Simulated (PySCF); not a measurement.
Here is a job for PySCF.
```python
from pyscf import gto, scf, dft

mol = gto.M(
    atom='''
O    -0.303377    1.370941    0.149168
S    -0.226821   -0.026027   -0.351222
O    -0.985288   -0.963442    0.499675
O     1.517162   -0.401131   -0.007775
H     1.801154    0.365486    0.491011
''',
    basis='def2-svp',
    charge=-1,
    spin=0,
    verbose=4,
)

mf = dft.RKS(mol)
mf.xc = 'pbe0'
mf.kernel()
```

Problem. What does this run give for the HOMO energy, HOMO-LUMO gap, total energy, Mulliken (on the basis functions themselves) charges in atom order?

Solution. 
```yaml
HOMO energy: -0.52 eV
HOMO-LUMO gap: 7.50 eV
total_energy: -1247.557926 Ry
Mulliken (on the basis functions themselves) charges in atom order: O1 -0.66, S2 0.70, O3 -0.63, O4 -0.53, H5 0.12
```
